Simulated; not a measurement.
Coupled-cluster diagnostics for MoCp(CO)2(NS) (C7H5MoNO2S).

Geometry of the singlet (PBE-D4/def2-SVP):

```xyz
17

Mo   -0.506   -0.427   -0.276
C     1.622    0.615   -0.555
C     1.699   -0.300    0.547
C     0.832    0.172    1.586
C     0.223    1.392    1.124
C     0.705    1.657   -0.189
H     2.177    0.545   -1.498
H     2.315   -1.207    0.586
H     0.688   -0.288    2.571
H    -0.489    2.008    1.686
H     0.424    2.512   -0.818
C    -1.519    0.142   -1.882
O    -2.077    0.504   -2.840
C    -2.213   -0.682    0.697
O    -3.191   -0.824    1.314
N    -0.445   -2.161   -0.815
S    -0.246   -3.657   -1.236
```

In the def2 sets Mo takes a core potential; there is no spin–orbit coupling. Correlated methods freeze 15 core orbitals; core or outer-core shells of Mo are correlated, in sets that lack core-valence functions.

Task: Estimate the CCSD(T) correlation energy, the shares of MP2 and (T), T1 and the reference's ⟨S²⟩ for: charge 0, singlet, own geometry in def2-TZVP; and the rough time on 2 threads of AMD EPYC 7R13 on a shared host and a share (18 GiB) of an NVIDIA H100 80GB HBM3.

Result: 
```
                          state      basis  correlation (eV)  MP2 share (%)  (T) share (%)     T1  ⟨S²⟩ (pure)  wall time                  remarks
charge 0, singlet, own geometry  def2-TZVP           -69.858           97.3            6.2  0.033  0.00 (0.00)       74 s  restricted SCF unstable
```
Customary marks for T1 are 0.02 (closed shells), 0.045 (open shells) and about 0.05 (3d metals). T1 exceeds 0.02 in 1 of 1 rows and 0.045 in 0; the higher it lies, the less the single-reference result can be trusted.
